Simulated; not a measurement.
Values are calculated unless marked as measured or tabulated.
Co2+, configuration [Ne] 3s2 3p5 3d7 4p1 (not the ground configuration). Code: a radial shooting solver on a logarithmic mesh with Libxc functionals. Model: non-relativistic Kohn-Sham, LDA (Slater exchange, Perdew-Wang correlation), spin-polarised, spherical densities, point nucleus; open shells are filled with parallel spins first.

Local quantities along the radius. ELF = 1/(1 + alpha^2) is the electron localisation function; alpha = (tau - tau_W)/tau_unif compares the Pauli kinetic energy density with that of the uniform gas (summed over spins); r v_xc is r times the local exchange-correlation potential of spin up (hartree bohr); -r V(r) is the screened charge that the Kohn-Sham potential of spin up presents (atomic units); 4 pi r^2 rho is in e/bohr.

r (bohr),ELF,alpha,r v_xc,-r V(r),4 pi r^2 rho
0.002447,1.000,0.01518,-0.05506,26.76,0.8777
0.003186,1.000,0.01601,-0.07075,26.69,1.430
0.004182,1.000,0.01721,-0.09123,26.59,2.335
0.005489,1.000,0.01893,-0.1170,26.46,3.749
0.007205,1.000,0.02146,-0.1489,26.29,5.888
0.009382,0.999,0.02517,-0.1865,26.07,8.880
0.01231,0.999,0.03122,-0.2324,25.78,13.07
0.01616,0.998,0.04145,-0.2849,25.41,18.32
0.02105,0.996,0.05941,-0.3404,24.95,23.94
0.02763,0.991,0.09618,-0.3984,24.36,29.14
0.03626,0.969,0.1784,-0.4513,23.63,32.12
0.0476,0.873,0.3806,-0.4926,22.73,31.61
0.06198,0.586,0.8412,-0.5207,21.70,28.36
0.08135,0.304,1.513,-0.5525,20.45,25.45
0.1068,0.334,1.412,-0.6193,19.00,26.97
0.139,0.608,0.8031,-0.7219,17.43,32.60
0.1825,0.799,0.5012,-0.8213,15.65,36.26
0.2395,0.779,0.5322,-0.8612,13.77,31.16
0.3144,0.423,1.167,-0.8371,11.85,20.47
0.4094,0.199,2.009,-0.8540,9.983,14.83
0.5374,0.499,1.002,-0.9928,8.122,16.62
0.7054,0.748,0.5797,-1.117,6.379,17.68
0.9185,0.723,0.6186,-1.116,4.988,13.11
1.206,0.488,1.025,-0.9946,3.977,6.608
1.582,0.179,2.141,-0.8288,3.331,2.576
2.077,0.103,2.948,-0.7157,2.956,1.056
2.705,0.194,2.039,-0.6560,2.752,0.5429
3.55,0.241,1.774,-0.5584,2.584,0.2300
4.66,0.090,3.178,-0.3930,2.397,0.05393
6.068,0.008,11.22,-0.2162,2.216,0.005774
7.964,0.000,88.96,-0.08269,2.083,0.0001937

On this mesh the ELF has minima near r = 0.093, 0.41, 2.1 bohr, which separate the shells, and maxima near 0.21 (0.82), 0.81 (0.76), 3.1 (0.25).

Time and hardware: the calculation behind this took 0.15 s on one thread (processor not recorded).
